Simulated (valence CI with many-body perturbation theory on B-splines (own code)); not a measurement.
No78+: magnetic and hyperfine properties of the levels

Computed by valence CI with perturbative core correlation (CI+MBPT): six valence electrons over a frozen Dirac-Fock core [Ar], a basis of 7 s, 7 p, 8 d, 6 f, 4 g, 1 h functions for each j, with the one-electron correlation potential Σ1, the two-electron term Σ2, the three-electron term Σ3, Breit, model QED; selected CI, second order for the rest, scaled by the run's own slope (own B-spline code, finite nucleus).

No measured spectrum was set against this ion. As an estimate, large intervals hold to a few tenths of a per cent, small ones and those within an open d or f shell to about a per cent. Among the levels kept, up to 410 cm⁻¹ of a level comes from second order outside the variational space, and about a tenth of that is noise between levels of different J, which matters for small intervals. Only levels of the ground parity were solved; by the run's estimate the other parity begins above the list, which can be wrong where configurations are misplaced.

A/g_I is the dipole constant over the nuclear g factor μ/I (μ in nuclear magnetons, uniformly magnetised nucleus), B/Q the quadrupole constant per barn. Both hold the static response of the core; the bare values leave it out. Large factors of s and p1/2 electrons are usually good to 5 to 10 %; those of open d and f shells near neutrality can be off by tens of per cent, and small factors of p3/2, d and f electrons come from cancelling terms and can be off by a factor of two or in sign, in half-filled shells by more. B is blank for J = 1/2, where it vanishes, and for nearly pure S terms. Energies count from the lowest level. Levels with J = 0 are left out.

Levels are named by their leading jj configuration (3d3/2^4 stands for four electrons in 3d with j = 3/2), which in mixed levels can hold well under half, so a name can repeat and another be missing. Letters in brackets count levels of one name in rising energy.

| Level | E (cm⁻¹) | g | A/g_I (MHz) | A/g_I bare | B/Q (MHz/b) | B/Q bare |
| --- | --- | --- | --- | --- | --- | --- |
| (3d3/2^4 3d5/2^2) J=4 | 0 | 1.191 | 118000 | 121000 | 210000 | 209000 |
| (3d3/2^4 3d5/2^2) J=2 | 109920 | 1.202 | 117000 | 120000 | -142000 | -141000 |
| (3d3/2^3 3d5/2^3) J=4 [a] | 2494200 | 1.172 | 122000 | 125000 | 206000 | 206000 |
| (3d3/2^3 3d5/2^3) J=3 [a] | 2500900 | 1.280 | 73100 | 76900 | -11500 | -12100 |
| (3d3/2^3 3d5/2^3) J=6 | 2564900 | 1.079 | 174000 | 176000 | -248000 | -249000 |
| (3d3/2^3 3d5/2^3) J=1 [a] | 2568300 | 1.179 | 134000 | 137000 | -72400 | -71700 |
| (3d3/2^3 3d5/2^3) J=5 | 2576400 | 1.115 | 153000 | 155000 | 124000 | 125000 |
| (3d3/2^3 3d5/2^3) J=2 [a] | 2684200 | 0.999 | 209000 | 211000 | -150000 | -149000 |
| (3d3/2^3 3d5/2^3) J=3 [b] | 2699300 | 1.059 | 183000 | 185000 | -12500 | -13600 |
| (3d3/2^3 3d5/2^3) J=4 [b] | 2874600 | 1.039 | 194000 | 196000 | -220000 | -221000 |
| (3d3/2^3 3d5/2^3) J=3 [c] | 2900600 | 1.043 | 192000 | 193000 | -249000 | -249000 |
| (3d3/2^3 3d5/2^3) J=1 [b] | 2903800 | 1.286 | 51100 | 54700 | 154000 | 154000 |
| (3d3/2^3 3d5/2^3) J=2 [b] | 2909900 | 1.103 | 159000 | 161000 | 320000 | 320000 |

Cost: the run behind this took 2.9 min of wall time on one thread of Intel Xeon at 2.3 GHz. The host was shared, so the time is rough.
